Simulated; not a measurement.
Results at the PBE0-D4/def2-TZVP geometry: HOMO–LUMO gap (PBE/def2-TZVPP) 4.03 eV; LUMO energy (PBE0/def2-TZVPP) -1.86 eV; HOMO energy (ωB97M-V/def2-TZVPP) -10.01 eV.

Each molecule was computed in one conformer, which needn't be the lowest.

Question: Which molecule gave them?
A. `CCC(C)N`
B. `BSC(=C)Cl`
C. `NCB1C=N1`
D. `C=CB(S)Cl`

Answer: D. The others give `CCC(C)N`: 5.55, 1.04, -9.20; `BSC(=C)Cl`: 3.85, -1.58, -9.46; `NCB1C=N1`: 3.12, -0.92, -9.12.

Wall-clock times of runs on species here: PBE0-D4/def2-TZVP vibrational analysis (3 runs), 94 s to 5.9 min each. They ran on 2 to 4 threads of Intel Xeon Platinum 8375C or Intel Xeon at 2.5 GHz (where recorded). Some shared hosts; development build.
